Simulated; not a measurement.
```yaml
crystal:
  periodic: [false, false, false]
  atoms:
    - {symbol: C, position_ang: [-1.535482, -0.390904, -0.613545]}
    - {symbol: C, position_ang: [-0.209106, -0.706480, -0.255937]}
    - {symbol: F, position_ang: [0.067097, -0.406359, -1.592753]}
    - {symbol: C, position_ang: [0.227318, 0.492478, 0.602202]}
    - {symbol: F, position_ang: [-0.448531, 0.387135, 1.146761]}
    - {symbol: F, position_ang: [-0.134469, 1.627749, -0.324044]}
    - {symbol: C, position_ang: [1.825407, 0.451227, 0.413484]}
    - {symbol: F, position_ang: [2.279359, -0.867897, 0.828969]}
    - {symbol: H, position_ang: [-1.813054, 0.282915, -0.970299]}
    - {symbol: H, position_ang: [-2.165353, -0.831310, -1.077811]}
    - {symbol: H, position_ang: [-2.470377, -0.541748, 0.361433]}
    - {symbol: H, position_ang: [0.210122, -1.583881, -0.085361]}
    - {symbol: H, position_ang: [2.081780, 1.373216, 1.335142]}
    - {symbol: Xx, position_ang: [2.234872, 0.652289, -0.418582]}
basis:
  gaussian: {orbitals: ANO-RCC-VTZP, nuclear_model: gaussian}
hamiltonian: {xc: {name: CAM-B3LYP}, dispersion: d4}
output: {forces: true}
```

```sh
$ dft run in.yaml --threads 2 --pin off --events-out ev --progress --plain --max-ram 32768MiB --backend cpu
```

**Question.** How does the program answer? (Estimate.)

**Answer.** Computed: The input was rejected before any iteration.
```
Error: YAML parse error: error: line 17 column 16: `Xx` is not an element symbol (H … Og, case-exact)
15 |     - {symbol: H, position_ang: [0.210122, -1.583881, -0.085361]}
16 |     - {symbol: H, position_ang: [2.081780, 1.373216, 1.335142]}
17 |     - {symbol: Xx, position_ang: [2.234872, 0.652289, -0.418582]}
18 | basis:
19 |   gaussian: {orbitals: ANO-RCC-VTZP, nuclear_model: gaussian}
```
